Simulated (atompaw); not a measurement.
# Fr PAW (atompaw): all-electron and pseudo phase curves

atompaw 4.2.0.5 input, output lines left out:

```
Fr 87
GGA-PBESOL scalarrelativistic loggrid 2001 logderivrange -4 5 226
7 7 6 4 0 0
7 0 0.5
7 1 0.5
6 2 0
0 0 0
c
c
c
c
c
v
v
c
c
c
c
v
v
c
c
c
v
c
2
3.00 2.50 2.85 2.25
n
n
y
1.6
n
custom rrkj vanderbiltortho sinc
3 0.5 troulliermartins
2.10
3.00
3.00
3.00
3.00
3.00
```

The phase is arctan(r·u′/u) with u = r·R(r), unwrapped; energies in Ry, scanned from -4 to 5 Ry. A pole is an energy at which the radial function vanishes at the test radius. The pseudo phase is shifted by a multiple of π to meet the all-electron one at the reference energy, and phase errors are pseudo minus all-electron; the curves can meet again beyond the range given. Levels narrower than the energy grid can be missing from the lists of poles. Where the grid stepped over a known ghost or core level, its pole and its step of π were put in at the level’s energy.

```csv
channel,radius (bohr),reference energy (Ry),"poles, all-electron","poles, pseudo",unbroken range about the reference energy with phases within 0.05 rad,phase error 1 Ry above the reference energy (rad)
s,3.00,-0.19,"-1.94, 3.90","-3.87, -1.94, 4.14",above -3.9,+0.012
p,3.00,-0.07,-0.36,-0.36,below 2.1,+0.001
d,3.00,-0.05,1.81,1.81,below 3.6,-0.000
```

Note: ghost state, extra bound levels that the all-electron valence spectrum of the same l lacks: s at -52.6 eV. A true bound ghost makes a file unfit for plane-wave use.

Phases in the d channel:

```json
{"E (Ry)": "-4.00", "all-electron": "1.403", "pseudo": "1.397"}
{"E (Ry)": "-3.76", "all-electron": "1.395", "pseudo": "1.391"}
{"E (Ry)": "-3.52", "all-electron": "1.387", "pseudo": "1.384"}
{"E (Ry)": "-3.28", "all-electron": "1.379", "pseudo": "1.377"}
{"E (Ry)": "-3.04", "all-electron": "1.370", "pseudo": "1.368"}
{"E (Ry)": "-2.80", "all-electron": "1.360", "pseudo": "1.359"}
{"E (Ry)": "-2.56", "all-electron": "1.349", "pseudo": "1.348"}
{"E (Ry)": "-2.32", "all-electron": "1.336", "pseudo": "1.335"}
{"E (Ry)": "-2.08", "all-electron": "1.321", "pseudo": "1.319"}
{"E (Ry)": "-1.84", "all-electron": "1.302", "pseudo": "1.301"}
{"E (Ry)": "-1.60", "all-electron": "1.279", "pseudo": "1.278"}
{"E (Ry)": "-1.36", "all-electron": "1.249", "pseudo": "1.248"}
{"E (Ry)": "-1.12", "all-electron": "1.209", "pseudo": "1.208"}
{"E (Ry)": "-0.88", "all-electron": "1.153", "pseudo": "1.152"}
{"E (Ry)": "-0.64", "all-electron": "1.067", "pseudo": "1.067"}
{"E (Ry)": "-0.40", "all-electron": "0.923", "pseudo": "0.922"}
{"E (Ry)": "-0.16", "all-electron": "0.642", "pseudo": "0.642"}
{"E (Ry)": "0.08", "all-electron": "0.067", "pseudo": "0.067"}
{"E (Ry)": "0.32", "all-electron": "-0.658", "pseudo": "-0.659"}
{"E (Ry)": "0.56", "all-electron": "-1.078", "pseudo": "-1.078"}
{"E (Ry)": "0.80", "all-electron": "-1.282", "pseudo": "-1.283"}
{"E (Ry)": "1.04", "all-electron": "-1.397", "pseudo": "-1.397"}
{"E (Ry)": "1.28", "all-electron": "-1.470", "pseudo": "-1.470"}
{"E (Ry)": "1.52", "all-electron": "-1.522", "pseudo": "-1.522"}
{"E (Ry)": "1.76", "all-electron": "-1.563", "pseudo": "-1.563"}
{"E (Ry)": "2.00", "all-electron": "-1.597", "pseudo": "-1.597"}
{"E (Ry)": "2.24", "all-electron": "-1.627", "pseudo": "-1.628"}
{"E (Ry)": "2.48", "all-electron": "-1.656", "pseudo": "-1.658"}
{"E (Ry)": "2.72", "all-electron": "-1.686", "pseudo": "-1.689"}
{"E (Ry)": "2.96", "all-electron": "-1.717", "pseudo": "-1.724"}
{"E (Ry)": "3.20", "all-electron": "-1.754", "pseudo": "-1.767"}
{"E (Ry)": "3.44", "all-electron": "-1.798", "pseudo": "-1.828"}
{"E (Ry)": "3.68", "all-electron": "-1.857", "pseudo": "-1.929"}
{"E (Ry)": "3.92", "all-electron": "-1.943", "pseudo": "-2.149"}
{"E (Ry)": "4.16", "all-electron": "-2.083", "pseudo": "-2.912"}
{"E (Ry)": "4.40", "all-electron": "-2.344", "pseudo": "-4.118"}
{"E (Ry)": "4.64", "all-electron": "-2.877", "pseudo": "-4.487"}
{"E (Ry)": "4.88", "all-electron": "-3.607", "pseudo": "-4.634"}
```

Timing: the atompaw run behind this took 14 s (wall time) on one thread (processor not recorded).
